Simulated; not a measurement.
The numbers below are computed, except where a source is named.
The seaborgium ion Sg92+, 14 electrons, occupied as [Ne] 3s2 3p2.

Code: a radial shooting solver on a logarithmic mesh with Libxc functionals. Model: scalar-relativistic Kohn-Sham, r2SCAN, spin-polarised, spherical densities, finite nucleus; open shells are filled with parallel spins first (spin-orbit coupling, left out, can overturn this in heavy ions); meta-GGA in the generalised Kohn-Sham scheme; Fermi nuclear charge, rms radius 5.97 fm (estimated from 0.836 A^(1/3) + 0.57 fm).

Energy parts (eV):
total: -755915.86
kinetic: 1034406.85
electron-nucleus: -1831933.57
Hartree: 48638.22
exchange-correlation: -7027.36

Orbitals (lengths in bohr, moments of r in powers of bohr; r(90%) holds 90 % of the orbital's charge):
| orbital | occ. | eigenvalue (eV) | <r> | r(90%) | <1/r> |
|---|---|---|---|---|---|
| 1s up | 1 | -175682.0 | 0.01086 | 0.0205 | 163.3 |
| 1s down | 1 | -175662.5 | 0.01086 | 0.0205 | 163.3 |
| 2s up | 1 | -42334.93 | 0.04517 | 0.0711 | 38.96 |
| 2s down | 1 | -42325.72 | 0.04517 | 0.0711 | 38.96 |
| 2p up | 3 | -35075.35 | 0.04406 | 0.0722 | 29.41 |
| 2p down | 3 | -35059.56 | 0.04405 | 0.0722 | 29.41 |
| 3s up | 1 | -16934.97 | 0.1117 | 0.164 | 14.99 |
| 3s down | 1 | -16877.00 | 0.1117 | 0.164 | 14.99 |
| 3p up | 2 | -14862.19 | 0.1165 | 0.173 | 12.37 |
| 3p down | 0 | -14804.98 | 0.1165 | 0.173 | 12.37 |
| 3d up | 0 | -13718.06 | 0.1049 | 0.159 | 11.25 |
| 3d down | 0 | -13671.85 | 0.1048 | 0.159 | 11.26 |
| 4s up | 0 | -8876.008 | 0.2110 | 0.299 | 7.738 |
| 4s down | 0 | -8818.482 | 0.2102 | 0.298 | 7.790 |

The highest occupied level is 3p up at -14862.2 eV. The electron density at the nucleus is 2.328e+07 e/bohr^3 (large components only).

The calculation behind this took 0.11 s of wall time on one thread (processor not recorded).
